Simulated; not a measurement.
PBE against PBE0 for HfF3, multiplicity 2. Each level is taken at its own relaxed geometries (where no basis is named, def2-TZVP with def2 ECPs; DFT functionals carry a dispersion term only where D3 is named).

The structure compared is the lowest at PBE0 among those that both levels reach and that pass the checks made (modes over 15 cm⁻¹, clear bonding, no singlet with degenerate open orbitals and, where defined, T1 under 0.022 for singlets or 0.03 for open shells and <S²> within 0.1 of the pure value). Its geometry at PBE0:

```xyz
4

Hf     0.0000    -0.0004    -0.0001
F      1.8627     0.2989    -0.2372
F     -0.6547    -0.6458     1.6643
F     -1.2080     0.3473    -1.4268
```
Charge 0, spin multiplicity 2.

```
quantity                                 PBE   PBE0  PBE − PBE0
-------------------------------------  -----  -----  ----------
mean F–Hf bond (Å)                     1.914  1.901      +0.012
highest mode (cm⁻¹)                      634    654         -20
harmonic zero-point energy (kcal/mol)   3.20   3.30       -0.10
```

The ab initio and DFT runs are unrestricted. Only some starts were tried; other isomers or loose complexes may lie lower. Modes are matched by rank, not by symmetry. 

PBE0 is itself an approximate functional, so these are differences between two approximations. Differences are taken before rounding.
Like structures have the same bonds, angles within 12° and torsions within 30°; open shells and d-metal species must also agree within 0.045 Å and 12 % in the top mode, and such a diatomic may not be both longer by over 0.015 Å and stiffer by over 3 % at one level, to screen out the grossest mismatches of electronic state.
Spin–orbit coupling is left out, which matters for heavy atoms. The multiplicity was held at 2; other spin states were not compared, and one may lie lower.
Bonds are judged by distance (1.2 times the sum of covalent radii, 1.32 for bridging hydrogen, 1.5 where pieces are held stiffly; atoms across a flat four-ring of two O, N, S or halogen bridges, and doubly bridged s-block atoms, are not joined).
